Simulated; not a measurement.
The numbers below are computed, except where a source is named.
All-electron atom: Pa70+ in [Ar] 3d3 (the NIST ground configuration). Level of theory: scalar-relativistic Kohn-Sham, exchange-only LDA, spin-polarised, spherical densities, point nucleus; open shells are filled with parallel spins first (spin-orbit coupling, left out, can overturn this in heavy ions) (a radial shooting solver on a logarithmic mesh with Libxc functionals).

Normalised radial functions P(r) = r R(r), r in bohr:

```
   r/bohr * 3p up, o 3d up, + 4s up (the largest magnitude, 2.91, reaches the edge; | marks zero, & curves that meet)
 0.001983                             o*   +
  0.00282                             o*    +
 0.004009                             o *   +
 0.005656                             o  *   +
 0.008042                             o    *+
  0.01143                             |o  +   *
  0.01626                            +|o          *
  0.02293                       +     |  o           *
  0.03261                   +         |      o         *
  0.04637                     +       |           &
  0.06541                            *|+                  o
    0.093           *                 |           +             o
   0.1322  *                          |          +              o
    0.188        *            +       |                o
   0.2652       +             *       |     o
   0.3771               +            *|o
   0.5363                          +  &
   0.7564                             &
```

3p up: eigenvalue -9153.9 eV, 1 radial node at r = 0.0646 bohr, <r> = 0.145 bohr, 90 % of the charge inside 0.216 bohr. 3d up: eigenvalue -8410.5 eV, 0 radial nodes, <r> = 0.130 bohr, 90 % of the charge inside 0.198 bohr. 4s up (empty): eigenvalue -5251.6 eV, 3 radial nodes at r = 0.0157, 0.0641, 0.165 bohr, <r> = 0.273 bohr, 90 % of the charge inside 0.386 bohr.

The run behind this took 0.15 s (wall time) on one thread (processor not recorded).
